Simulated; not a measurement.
Question: Isoelectronic series with 20 electrons, each ion in its NIST ground configuration. Method: Dirac Kohn-Sham, BLYP, spin-unpolarised, spherical densities, finite nucleus; open shells fill j = l - 1/2 first; Fermi nuclear charge, rms radius of each element as measured or else 0.836 A^(1/3) + 0.57 fm; computed with a radial shooting solver on a logarithmic mesh with Libxc functionals. Total energies (hartree) and mean radii <r> (bohr):

| ion | configuration | E (hartree) | 3d3/2 | 3p3/2 | 3p1/2 | 3s1/2 |
|---|---|---|---|---|---|---|
| Ra68+ | [Ar] 3d2 | -19862.3085 | 0.1318 | 0.1543 | 0.1396 | 0.1492 |
| Np73+ | [Ar] 3d2 | -22622.0482 | 0.1229 | 0.1443 | 0.1285 | 0.1378 |
| Cf78+ | [Ar] 3d2 | -25646.3653 | 0.1151 | 0.1354 | 0.1185 | 0.1275 |
| Lr83+ | [Ar] 3d2 | -28967.9053 | 0.1081 | 0.1274 | 0.1093 | 0.1180 |

Estimate the row of Hs88+ ([Ar] 3d2).

Answer: E (hartree) -32630.1268; 3d3/2 0.1018; 3p3/2 0.1202; 3p1/2 0.1007; 3s1/2 0.1092.

Time and hardware: 5 timed runs behind this needed 0.08 s of wall time each, on one thread (processor not recorded).
